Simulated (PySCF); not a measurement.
Isomers of C4H11BO2.

All values: PBE0/pcSseg-1 (PySCF) at PBE0-D3(BJ)/def2-SVP geometries, gas phase, one conformer each.

Question: Rank by the lowest Hirshfeld charge on any atom, highest value first.
A. `[CH3:1][C:2]([CH3:3])([CH3:4])[B:5]([OH:6])[OH:7]` with C2–B5–O6–H 0°, C2–B5–O7–H 180°
B. `[CH3:1][O:2][BH:3][O:4][CH:5]([CH3:6])[CH3:7]` with C1–O2–B3–O4 -179°, O2–B3–O4–C5 0°, B3–O4–C5–C6 63°
C. `[CH3:1][B:2]([OH:3])[O:4][CH:5]([CH3:6])[CH3:7]` with C1–B2–O3–H 1°, C1–B2–O4–C5 -179°, B2–O4–C5–C6 152°

Answer: B (-0.176 e), C (-0.250 e), A (-0.263 e).

All values together:

```tsv
SMILES	μ (D)	HOMO (eV)	LUMO (eV)	lowest IAO charge (e)	highest IAO charge (e)	lowest Hirshfeld charge (e)	highest Hirshfeld charge (e)
CCB(OC)OC	1.51	-8.04	1.43	-0.420 (C)	+0.490 (B)	-0.176 (O)	+0.244 (B)
CC(C)(C)B(O)O	1.26	-8.13	0.99	-0.554 (O)	+0.504 (B)	-0.263 (O)	+0.244 (B)
CB(O)OC(C)C	1.29	-8.26	1.15	-0.600 (C)	+0.499 (B)	-0.250 (O)	+0.248 (B)
COBOC(C)C	1.60	-8.18	1.12	-0.425 (C)	+0.349 (B)	-0.176 (O)	+0.208 (B)
```

Conformers: `[CH3:1][CH2:2][B:3]([O:4][CH3:5])[O:6][CH3:7]` with C1–C2–B3–O4 179°, C2–B3–O4–C5 0°, C2–B3–O6–C7 -179°; `[CH3:1][C:2]([CH3:3])([CH3:4])[B:5]([OH:6])[OH:7]` with C2–B5–O6–H 0°, C2–B5–O7–H 180°; `[CH3:1][B:2]([OH:3])[O:4][CH:5]([CH3:6])[CH3:7]` with C1–B2–O3–H 1°, C1–B2–O4–C5 -179°, B2–O4–C5–C6 152°; `[CH3:1][O:2][BH:3][O:4][CH:5]([CH3:6])[CH3:7]` with C1–O2–B3–O4 -179°, O2–B3–O4–C5 0°, B3–O4–C5–C6 63°.

Time and hardware: 4 timed runs behind this (PBE0/pcSseg-1 NMR shielding; inputs of 18 atoms) needed 29 to 47 s of wall time each, on one thread of various Arm Neoverse processors (where recorded). Some hosts were shared with other jobs, which can slow a run.
